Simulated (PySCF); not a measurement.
Dipole moment and polarisability of RuCp(CO)2Et

RuCp(CO)2Et, C₉H₁₀O₂Ru (singlet state).
Geometry (PBE0-D3(BJ)/def2-SVP, Å), atoms numbered from 1 in this order:
```xyz
22
C9H10O2Ru angstrom
Ru     0.592    0.378   -0.160
C     -0.410   -0.610    1.630
C     -0.790    0.758    1.596
C      0.398    1.546    1.779
C      1.495    0.661    1.904
C      0.998   -0.683    1.800
H     -1.081   -1.459    1.511
H     -1.804    1.140    1.493
H      0.443    2.633    1.822
H      2.534    0.948    2.058
H      1.588   -1.594    1.883
C      2.128    0.064   -1.134
O      3.096   -0.133   -1.722
C      0.041    1.638   -1.391
O     -0.314    2.434   -2.141
C     -0.363   -1.088   -1.388
C     -1.865   -0.910   -1.517
H     -0.124   -2.055   -0.916
H      0.089   -1.117   -2.391
H     -2.319   -1.742   -2.086
H     -2.372   -0.873   -0.540
H     -2.125    0.021   -2.047
```

Level: PBE0/def2-SVPD (PySCF), static field, nuclei fixed, core orbitals frozen in the response. The polarisability tensor in these axes (au):

```
x   136.83  -0.32   0.85
y    -0.32 125.49  -0.48
z     0.85  -0.48 154.28
```

**Question.** What are the eigenvalues, a third of the trace, and Δα (Δα² = ½Σ(αi − αj)² over the three pairs)?

**Answer.** Principal values 125.47, 136.80 and 154.33 au; mean 138.87 au = 20.58 Å³ = 22.90 × 10⁻⁴⁰ C²·m²/J; Δα = 25.18 au (18 % of the mean).

**Question.** What is the dipole moment, and where does it point?

**Answer.** (-0.67, -0.53, 3.19) D, 3.30 D in size, pointing from the negative to the positive side. Measured along this direction, the outermost atoms are O15 and O13 at the negative end and H7 at the positive end.

**Question.** What molar refraction does this α imply?

**Answer.** Lorentz–Lorenz: R = (4π/3)N_A α = 2.5225 cm³/(mol·Å³) × 20.58 Å³ = 51.9 cm³/mol, in the limit of long wavelengths.

**Question.** In TDDFT the mean static polarisability is Σ f/ω² over all singlet excitations (ω in hartree). How much of it do the 10 lowest give? Their energies (eV) and oscillator strengths: 4.29, 0.0001; 4.44, 0.0049; 4.72, 0.0038; 4.78, 0.0283; 5.10, 0.0016; 5.20, 0.0035; 5.33, 0.0006; 5.46, 0.0245; 5.50, 0.0008; 5.53, 0.0022.

**Answer.** They add up to 2.07 au, 1.5 % of the 138.87 au; the largest single term is 0.92 au, from the state at 4.78 eV. Terms in order: 0.00, 0.18, 0.12, 0.92, 0.05, 0.10, 0.02, 0.61, 0.02, 0.05 au. Higher excitations give the rest. The strengths listed sum to 0.070.

**Question.** Find the Langevin capture rate constant for H3O+ (19.018 u) meeting this molecule (251.972 u), k = 2.342 × 10⁻⁹ cm³/s × √(α in Å³ / reduced mass in u).

**Answer.** The reduced mass is 17.68 u, so k = 2.53 × 10⁻⁹ cm³/s. The formula leaves out the permanent dipole, which adds to the capture rate.

Geometry: PBE0-D3(BJ)/def2-SVP; no solvent, vibrations or thermal averaging. Atoms past krypton carry effective core potentials; spin–orbit coupling is left out.

The run behind these numbers computed excited states as well. The run took 2.2 min wall, 4.7 min CPU (with the writing of density and orbital grids) on 2 threads of an Intel Xeon Platinum 8259CL at 2.50 GHz, shared host with 96 logical CPUs at a one-minute load of 28, and the process peaked at 2.3 GiB of memory.
